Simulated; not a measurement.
Calculated with an electronic-structure code (gas phase, PBE0-D4/def2-TZVP geometries, no zero-point term in ΔE). CCSD(T)/CBS adds triple-zeta CCSD(T) − MP2 to the extrapolated MP2 energy (def2 sets, frozen cores). This one scheme is used for every species. DFT in def2-TZVPP. One conformer a species, not always the lowest.

Reaction (ligand exchange at the Si–F bond): `NC[SiH](N)F` + NH₃ → `NC[SiH](N)N` + H–F

```json
{"level": "BLYP-D4", "ΔE (kcal/mol)": "25.3", "difference from CCSD(T)/CBS": "0.8"}
{"level": "r2SCANh-D4", "ΔE (kcal/mol)": "25.6", "difference from CCSD(T)/CBS": "1.1"}
{"level": "r2SCAN0-D4", "ΔE (kcal/mol)": "25.4", "difference from CCSD(T)/CBS": "0.9"}
{"level": "CAM-B3LYP", "ΔE (kcal/mol)": "27.4", "difference from CCSD(T)/CBS": "2.9"}
{"level": "RPA@PBE/def2-TZVPP", "ΔE (kcal/mol)": "25.1", "difference from CCSD(T)/CBS": "0.6"}
{"level": "MP2/def2-SVP", "ΔE (kcal/mol)": "25.7", "difference from CCSD(T)/CBS": "1.2"}
{"level": "HF/def2-TZVPP", "ΔE (kcal/mol)": "28.8", "difference from CCSD(T)/CBS": "4.3"}
{"level": "MP2/def2-TZVPP", "ΔE (kcal/mol)": "24.3", "difference from CCSD(T)/CBS": "-0.2"}
{"level": "MP2/def2-QZVPP", "ΔE (kcal/mol)": "24.2", "difference from CCSD(T)/CBS": "-0.3"}
{"level": "HF/CBS(def2)", "ΔE (kcal/mol)": "29.1", "difference from CCSD(T)/CBS": "4.6"}
{"level": "CCSD(T)/CBS", "ΔE (kcal/mol)": "24.5", "difference from CCSD(T)/CBS": "0"}
```

(1) What do rigid-rotor, harmonic-oscillator terms from PBE0-D4/def2-TZVP frequencies (298.15 K, 1 bar) make of the CCSD(T)/CBS value? (Best estimate.)

Largest T1 diagnostic among the species: 0.010.

Results:

(1) The calculation gave: ΔZPE = -1.4 kcal/mol, ΔH = +23.5 kcal/mol, ΔS = -3 J/(mol·K), ΔG = +23.7 kcal/mol.

The D4 term adds −1.6 kcal/mol with B3LYP and −0.9 kcal/mol with PBE0; it sums over pairs of atoms, weighted by their polarisabilities, and B3LYP, whose exchange is more repulsive, gets the larger term. At CCSD(T), def2-SVP lies +1.5 kcal/mol from the extrapolated value and def2-TZVPP +0.3 kcal/mol. Leaving LDA and LC-ωPBE aside and taking each functional with its dispersion term where it has one, the values, not all of them listed here, spread over 3.8 kcal/mol, from revPBE-D4 to B97M-V. LDA lies −1.5 kcal/mol from PBE without D4.

B3LYP here is the variant with VWN-RPA as its local correlation; programs differ in this.

CCSD(T)/CBS has its own doubt, a few kJ/mol and more with outer-core shells, so smaller differences from it don't rank the levels.

Wall times of runs on species here (2 to 14 atoms): BLYP-D4/def2-TZVPP single point (4 runs), 0.15 to 2.6 s each; PBE-D4/def2-TZVPP single point (4 runs), 0.2 to 3.3 s each; LC-wPBE/def2-TZVPP single point (3 runs), 0.75 to 3.2 s each; B97M-V/def2-TZVPP single point (4 runs), 0.45 to 11 s each; PBE0-D4/def2-TZVP relaxation (4 runs), 0.76 to 45 s each; PBE0-D4/def2-TZVP vibrational analysis (4 runs), 1.2 s to 3.5 min each. They ran on 2 to 4 threads of various AMD EPYC, Arm Neoverse and Intel Xeon processors (where recorded). Some hosts were shared with other jobs. The program was a development build.
